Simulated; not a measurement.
**Molecular dynamics of ClF$_{4}$GeH**

input.yaml

```yaml
crystal:
  periodic: [false, false, false]
  atoms:
    - { symbol: Ge, position_ang: [-0.247873, 0.004967, -0.033035] }
    - { symbol: F, position_ang: [-0.00728, -0.04273, 1.858479] }
    - { symbol: F, position_ang: [1.454195, 0.031529, -0.1786] }
    - { symbol: F, position_ang: [-0.627438, 1.449672, -0.851541] }
    - { symbol: F, position_ang: [-0.613416, -1.491137, -0.756296] }
    - { symbol: Cl, position_ang: [-2.404141, 0.05972, 1.0454] }
    - { symbol: H, position_ang: [-1.143449, -0.012022, 1.976995] }
basis:
  gaussian: { orbitals: def2-SVP }
hamiltonian:
  xc: cam_b3lyp
md:
  timestep: 0.5
  n_steps: 200
  ensemble: nve
  temperature: 100.0
  initial_velocities: maxwell_boltzmann
  seed: 10262
```

Run as:

```bash
$ dft run input.yaml --threads 4 --pin off --max-ram 5120MiB --backend cpu --events-out ev --progress --plain --runs-dir out
```

It starts at the highest image of a converged band, a first-order saddle point between two minima.

Output, in part (one step line in 3, the closing report, with atoms numbered from 0):

```
md step     0: t =     0.00 fs  T =   100.0 K  F+E_penalty+E_count = -79909.15832254 eV  E_kin = 0.064630 eV  conserved = -79909.09369254 eV  (27 SCF iters)
md step     3: t =     1.50 fs  T =    96.1 K  F+E_penalty+E_count = -79909.15577937 eV  E_kin = 0.062108 eV  conserved = -79909.09367095 eV  (33 SCF iters)
md step     6: t =     3.00 fs  T =    87.2 K  F+E_penalty+E_count = -79909.14999959 eV  E_kin = 0.056350 eV  conserved = -79909.09364949 eV  (27 SCF iters)
md step     9: t =     4.50 fs  T =    77.4 K  F+E_penalty+E_count = -79909.14368347 eV  E_kin = 0.050047 eV  conserved = -79909.09363628 eV  (27 SCF iters)
md step    12: t =     6.00 fs  T =    69.6 K  F+E_penalty+E_count = -79909.13859812 eV  E_kin = 0.044965 eV  conserved = -79909.09363293 eV  (27 SCF iters)
md step    15: t =     7.50 fs  T =    64.5 K  F+E_penalty+E_count = -79909.13530947 eV  E_kin = 0.041674 eV  conserved = -79909.09363539 eV  (27 SCF iters)
md step    18: t =     9.00 fs  T =    61.9 K  F+E_penalty+E_count = -79909.13364351 eV  E_kin = 0.040006 eV  conserved = -79909.09363748 eV  (29 SCF iters)
md step    21: t =    10.50 fs  T =    61.8 K  F+E_penalty+E_count = -79909.13355431 eV  E_kin = 0.039921 eV  conserved = -79909.09363322 eV  (27 SCF iters)
md step    24: t =    12.00 fs  T =    65.4 K  F+E_penalty+E_count = -79909.13586176 eV  E_kin = 0.042240 eV  conserved = -79909.09362216 eV  (27 SCF iters)
md step    27: t =    13.50 fs  T =    75.2 K  F+E_penalty+E_count = -79909.14223653 eV  E_kin = 0.048625 eV  conserved = -79909.09361167 eV  (26 SCF iters)
md step    30: t =    15.00 fs  T =    93.7 K  F+E_penalty+E_count = -79909.15416608 eV  E_kin = 0.060554 eV  conserved = -79909.09361253 eV  (26 SCF iters)
md step    33: t =    16.50 fs  T =   120.6 K  F+E_penalty+E_count = -79909.17158010 eV  E_kin = 0.077954 eV  conserved = -79909.09362639 eV  (26 SCF iters)
md step    36: t =    18.00 fs  T =   153.2 K  F+E_penalty+E_count = -79909.19264181 eV  E_kin = 0.099000 eV  conserved = -79909.09364154 eV  (26 SCF iters)
md step    39: t =    19.50 fs  T =   188.4 K  F+E_penalty+E_count = -79909.21538407 eV  E_kin = 0.121741 eV  conserved = -79909.09364264 eV  (27 SCF iters)
md step    42: t =    21.00 fs  T =   226.0 K  F+E_penalty+E_count = -79909.23972233 eV  E_kin = 0.146093 eV  conserved = -79909.09362885 eV  (27 SCF iters)
md step    45: t =    22.50 fs  T =   269.0 K  F+E_penalty+E_count = -79909.26748521 eV  E_kin = 0.173864 eV  conserved = -79909.09362118 eV  (33 SCF iters)
md step    48: t =    24.00 fs  T =   318.8 K  F+E_penalty+E_count = -79909.29969934 eV  E_kin = 0.206054 eV  conserved = -79909.09364523 eV  (32 SCF iters)
md step    51: t =    25.50 fs  T =   371.1 K  F+E_penalty+E_count = -79909.33351998 eV  E_kin = 0.239829 eV  conserved = -79909.09369133 eV  (32 SCF iters)
md step    54: t =    27.00 fs  T =   418.5 K  F+E_penalty+E_count = -79909.36416150 eV  E_kin = 0.270469 eV  conserved = -79909.09369233 eV  (32 SCF iters)
md step    57: t =    28.50 fs  T =   462.8 K  F+E_penalty+E_count = -79909.39274731 eV  E_kin = 0.299104 eV  conserved = -79909.09364283 eV  (32 SCF iters)
md step    60: t =    30.00 fs  T =   513.0 K  F+E_penalty+E_count = -79909.42525356 eV  E_kin = 0.331580 eV  conserved = -79909.09367347 eV  (31 SCF iters)
md step    63: t =    31.50 fs  T =   563.6 K  F+E_penalty+E_count = -79909.45799900 eV  E_kin = 0.364239 eV  conserved = -79909.09375982 eV  (32 SCF iters)
md step    66: t =    33.00 fs  T =   600.0 K  F+E_penalty+E_count = -79909.48153923 eV  E_kin = 0.387800 eV  conserved = -79909.09373926 eV  (32 SCF iters)
md step    69: t =    34.50 fs  T =   627.1 K  F+E_penalty+E_count = -79909.49894465 eV  E_kin = 0.405274 eV  conserved = -79909.09367038 eV  (31 SCF iters)
md step    72: t =    36.00 fs  T =   659.4 K  F+E_penalty+E_count = -79909.51985601 eV  E_kin = 0.426172 eV  conserved = -79909.09368405 eV  (31 SCF iters)
md step    75: t =    37.50 fs  T =   695.3 K  F+E_penalty+E_count = -79909.54313887 eV  E_kin = 0.449387 eV  conserved = -79909.09375174 eV  (32 SCF iters)
md step    78: t =    39.00 fs  T =   723.5 K  F+E_penalty+E_count = -79909.56133542 eV  E_kin = 0.467628 eV  conserved = -79909.09370717 eV  (32 SCF iters)
md step    81: t =    40.50 fs  T =   751.6 K  F+E_penalty+E_count = -79909.57937313 eV  E_kin = 0.485754 eV  conserved = -79909.09361949 eV  (31 SCF iters)
md step    84: t =    42.00 fs  T =   793.7 K  F+E_penalty+E_count = -79909.60663742 eV  E_kin = 0.512959 eV  conserved = -79909.09367847 eV  (31 SCF iters)
md step    87: t =    43.50 fs  T =   840.7 K  F+E_penalty+E_count = -79909.63710670 eV  E_kin = 0.543375 eV  conserved = -79909.09373155 eV  (32 SCF iters)
md step    90: t =    45.00 fs  T =   884.4 K  F+E_penalty+E_count = -79909.66524207 eV  E_kin = 0.571570 eV  conserved = -79909.09367165 eV  (33 SCF iters)
md step    93: t =    46.50 fs  T =   935.1 K  F+E_penalty+E_count = -79909.69802456 eV  E_kin = 0.604369 eV  conserved = -79909.09365566 eV  (33 SCF iters)
md step    96: t =    48.00 fs  T =   995.0 K  F+E_penalty+E_count = -79909.73684060 eV  E_kin = 0.643089 eV  conserved = -79909.09375111 eV  (33 SCF iters)
md step    99: t =    49.50 fs  T =  1045.4 K  F+E_penalty+E_count = -79909.76947295 eV  E_kin = 0.675673 eV  conserved = -79909.09379974 eV  (32 SCF iters)
md step   102: t =    51.00 fs  T =  1076.9 K  F+E_penalty+E_count = -79909.78969326 eV  E_kin = 0.695988 eV  conserved = -79909.09370519 eV  (33 SCF iters)
md step   105: t =    52.50 fs  T =  1104.5 K  F+E_penalty+E_count = -79909.80755401 eV  E_kin = 0.713867 eV  conserved = -79909.09368655 eV  (32 SCF iters)
md step   108: t =    54.00 fs  T =  1131.5 K  F+E_penalty+E_count = -79909.82505322 eV  E_kin = 0.731280 eV  conserved = -79909.09377340 eV  (33 SCF iters)
md step   111: t =    55.50 fs  T =  1143.6 K  F+E_penalty+E_count = -79909.83287703 eV  E_kin = 0.739139 eV  conserved = -79909.09373795 eV  (27 SCF iters)
md step   114: t =    57.00 fs  T =  1147.0 K  F+E_penalty+E_count = -79909.83497301 eV  E_kin = 0.741325 eV  conserved = -79909.09364826 eV  (26 SCF iters)
md step   117: t =    58.50 fs  T =  1157.9 K  F+E_penalty+E_count = -79909.84199264 eV  E_kin = 0.748322 eV  conserved = -79909.09367095 eV  (26 SCF iters)
md step   120: t =    60.00 fs  T =  1172.1 K  F+E_penalty+E_count = -79909.85125834 eV  E_kin = 0.757512 eV  conserved = -79909.09374655 eV  (27 SCF iters)
md step   123: t =    61.50 fs  T =  1176.9 K  F+E_penalty+E_count = -79909.85432311 eV  E_kin = 0.760628 eV  conserved = -79909.09369509 eV  (26 SCF iters)
md step   126: t =    63.00 fs  T =  1181.9 K  F+E_penalty+E_count = -79909.85748384 eV  E_kin = 0.763867 eV  conserved = -79909.09361733 eV  (25 SCF iters)
md step   129: t =    64.50 fs  T =  1200.0 K  F+E_penalty+E_count = -79909.86928262 eV  E_kin = 0.775581 eV  conserved = -79909.09370146 eV  (26 SCF iters)
md step   132: t =    66.00 fs  T =  1217.2 K  F+E_penalty+E_count = -79909.88043262 eV  E_kin = 0.786687 eV  conserved = -79909.09374570 eV  (26 SCF iters)
md step   135: t =    67.50 fs  T =  1225.0 K  F+E_penalty+E_count = -79909.88539632 eV  E_kin = 0.791730 eV  conserved = -79909.09366603 eV  (26 SCF iters)
md step   138: t =    69.00 fs  T =  1237.0 K  F+E_penalty+E_count = -79909.89314413 eV  E_kin = 0.799498 eV  conserved = -79909.09364612 eV  (26 SCF iters)
md step   141: t =    70.50 fs  T =  1256.7 K  F+E_penalty+E_count = -79909.90591169 eV  E_kin = 0.812175 eV  conserved = -79909.09373668 eV  (25 SCF iters)
md step   144: t =    72.00 fs  T =  1267.6 K  F+E_penalty+E_count = -79909.91302556 eV  E_kin = 0.819264 eV  conserved = -79909.09376154 eV  (26 SCF iters)
md step   147: t =    73.50 fs  T =  1266.1 K  F+E_penalty+E_count = -79909.91193197 eV  E_kin = 0.818271 eV  conserved = -79909.09366141 eV  (25 SCF iters)
md step   150: t =    75.00 fs  T =  1267.8 K  F+E_penalty+E_count = -79909.91303310 eV  E_kin = 0.819349 eV  conserved = -79909.09368368 eV  (25 SCF iters)
md step   153: t =    76.50 fs  T =  1269.0 K  F+E_penalty+E_count = -79909.91394805 eV  E_kin = 0.820176 eV  conserved = -79909.09377225 eV  (27 SCF iters)
md step   156: t =    78.00 fs  T =  1255.1 K  F+E_penalty+E_count = -79909.90490766 eV  E_kin = 0.811192 eV  conserved = -79909.09371608 eV  (25 SCF iters)
md step   159: t =    79.50 fs  T =  1235.8 K  F+E_penalty+E_count = -79909.89235275 eV  E_kin = 0.798719 eV  conserved = -79909.09363333 eV  (25 SCF iters)
md step   162: t =    81.00 fs  T =  1226.5 K  F+E_penalty+E_count = -79909.88635595 eV  E_kin = 0.792684 eV  conserved = -79909.09367217 eV  (26 SCF iters)
md step   165: t =    82.50 fs  T =  1220.6 K  F+E_penalty+E_count = -79909.88258739 eV  E_kin = 0.788854 eV  conserved = -79909.09373309 eV  (26 SCF iters)
md step   168: t =    84.00 fs  T =  1208.0 K  F+E_penalty+E_count = -79909.87439479 eV  E_kin = 0.780736 eV  conserved = -79909.09365906 eV  (25 SCF iters)
md step   171: t =    85.50 fs  T =  1201.7 K  F+E_penalty+E_count = -79909.87026979 eV  E_kin = 0.776660 eV  conserved = -79909.09360938 eV  (25 SCF iters)
md step   174: t =    87.00 fs  T =  1209.5 K  F+E_penalty+E_count = -79909.87540961 eV  E_kin = 0.781697 eV  conserved = -79909.09371268 eV  (27 SCF iters)
md step   177: t =    88.50 fs  T =  1213.4 K  F+E_penalty+E_count = -79909.87793549 eV  E_kin = 0.784198 eV  conserved = -79909.09373720 eV  (27 SCF iters)
md step   180: t =    90.00 fs  T =  1207.9 K  F+E_penalty+E_count = -79909.87435416 eV  E_kin = 0.780697 eV  conserved = -79909.09365753 eV  (27 SCF iters)
md step   183: t =    91.50 fs  T =  1206.9 K  F+E_penalty+E_count = -79909.87365290 eV  E_kin = 0.779994 eV  conserved = -79909.09365914 eV  (26 SCF iters)
md step   186: t =    93.00 fs  T =  1209.5 K  F+E_penalty+E_count = -79909.87547259 eV  E_kin = 0.781728 eV  conserved = -79909.09374497 eV  (26 SCF iters)
md step   189: t =    94.50 fs  T =  1200.7 K  F+E_penalty+E_count = -79909.86976405 eV  E_kin = 0.776036 eV  conserved = -79909.09372777 eV  (26 SCF iters)
md step   192: t =    96.00 fs  T =  1183.9 K  F+E_penalty+E_count = -79909.85878498 eV  E_kin = 0.765163 eV  conserved = -79909.09362173 eV  (26 SCF iters)
md step   195: t =    97.50 fs  T =  1176.9 K  F+E_penalty+E_count = -79909.85427287 eV  E_kin = 0.760609 eV  conserved = -79909.09366432 eV  (26 SCF iters)
md step   198: t =    99.00 fs  T =  1173.0 K  F+E_penalty+E_count = -79909.85186635 eV  E_kin = 0.758133 eV  conserved = -79909.09373299 eV  (28 SCF iters)
md step   200: t =   100.00 fs  T =  1165.5 K  F+E_penalty+E_count = -79909.84694484 eV  E_kin = 0.753250 eV  conserved = -79909.09369499 eV  (28 SCF iters)
Total energy: -79909.84705683 eV, -2936.6327144989 hartree
Atom 0 at     0.188920     0.016010    -0.043330 Å, force    -1.009380    -0.120874     1.920456 eV/Å
Atom 1 at     0.145744     0.038534     1.687694 Å, force     0.449632     0.064983    -0.982750 eV/Å
Atom 2 at     1.718596    -0.099263    -0.709015 Å, force     0.719421     0.111220    -0.143392 eV/Å
Atom 3 at    -0.689442     1.346222    -0.548971 Å, force     0.005418     0.920837    -0.395028 eV/Å
Atom 4 at    -0.729738    -1.305956    -0.487131 Å, force    -0.227723    -0.980713    -0.408425 eV/Å
Atom 5 at    -3.378161     0.014325     1.126457 Å, force     0.169782     0.055092     0.338624 eV/Å
Atom 6 at    -2.867420     0.181761     2.308206 Å, force    -0.107151    -0.050544    -0.329484 eV/Å
Dipole moment:     0.197423     0.074194     0.192803 e Å
```

The run went to its last step. The conserved energy stayed within 0.016 meV per atom of its start (net change -0.00029 meV per atom), so the integration is sound. The kinetic energy rose, since the run started high on the potential surface and went downhill. It ends in pieces (ClH + F4Ge), so much of that is their flight and rotation, not heat. A run of 0.1 ps of so small a system gives no equilibrium averages. The orbitals stay closed-shell, which can raise the energy where a bond breaks towards radicals; this wasn't checked here.

Between its relaxed ends the band would form Ge1–Cl6, F2–H7 and break Ge1–F2, Cl6–H7. These pairs go: Ge1–Cl6 2.41 → 3.75 Å, F2–H7 1.14 → 3.08 Å, Ge1–F2 1.91 → 1.73 Å, Cl6–H7 1.57 → 1.30 Å. In the last frame they stand as before the step (other bonds may differ from the relaxed reactants and products). It ends as ClH + F4Ge. Pairs count as bonded within 1.25 times the sum of covalent radii (0.12 Å more for H–H).

Last frame:

```xyz
7
Properties=species:S:1:pos:R:3
Ge 0.189 0.016 -0.043
F 0.146 0.038 1.688
F 1.719 -0.099 -0.709
F -0.689 1.346 -0.549
F -0.730 -1.306 -0.487
Cl -3.378 0.014 1.127
H -2.867 0.182 2.308
```

Time of the run: 7.1 min on 4 threads of Arm Neoverse V1 (shared host), peak memory 0.34 GiB.
